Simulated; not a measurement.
`PN1C[SiH2]1` + `N=C(F)F` → `FC(F)=NP` + `C1N[SiH2]1` at 298.15 K and 1 bar (ligand exchange at a P–N bond).

Calculated with an electronic-structure code (gas phase, PBE0-D4/def2-TZVP geometries, no zero-point term in ΔE). CBS: MP2 limit from def2 TZ/QZ plus the TZ coupled-cluster correction, frozen cores. Each species was taken in one conformer, which may not be the lowest.

```tsv
species	CCSD(T)/CBS energy (Eh)	H − E (kJ/mol)	S (J/(mol·K))
`PN1C[SiH2]1`	-726.33407	193.9	319.0
`N=C(F)F`	-292.91376	80.5	266.6
`FC(F)=NP`	-634.44314	106.5	315.2
`C1N[SiH2]1`	-384.79623	167.2	268.2
```

H − E and S are ideal-gas, rigid-rotor, harmonic terms from PBE0-D4/def2-TZVP, for one conformer and one mirror image of each species. 1 Eh = 2625.50 kJ/mol, R = 8.31446 J/(mol·K).

Task: By hand: ΔE, ΔH, ΔS and ΔG.

Result: ΔE = (-634.44314) + (-384.79623) − (-726.33407) − (-292.91376) = 0.00846 Eh = 22.2 kJ/mol. Δ(H − E) = 106.5 + 167.2 − 193.9 − 80.5 = -0.7, so ΔH = 21.5 kJ/mol. ΔS = 315.2 + 268.2 − 319.0 − 266.6 = -2.2 J/(mol·K). ΔG = 21.5 − 298.15 × (-2.2)/1000 = 22.2 kJ/mol.

Task: By hand: the equilibrium constant, and the temperature at which ΔG would vanish if ΔH and ΔS stayed fixed.

Result: log₁₀ K = −ΔG/(RT ln 10) = -3.9. ΔH and −TΔS have one sign here, so there is no such temperature.

The number of gas molecules stays the same, so ΔS is small and ΔH decides. A doubt of 5 kJ/mol in ΔE shifts log₁₀ K by 0.9 here. Other conformers and mirror images would add mixing entropy, several J/(mol·K) or more a flexible species. These are equilibria of isolated gas molecules and say nothing of rates. Largest T1 diagnostic: 0.014 (customary marks: 0.02 for closed shells, 0.045 for open ones).

ΔS is within the doubt of such terms, so its sign, and with it that verdict, could turn.

Wall-clock times of runs on species here (5 to 10 atoms): PBE0-D4/def2-TZVP relaxation (4 runs), 21 to 45 s each; PBE0-D4/def2-TZVP vibrational analysis (4 runs), 53 s to 3.1 min each. They ran on 2 threads of Arm Neoverse N1 or Arm Neoverse V1. The hosts were shared, and the program was a development build.
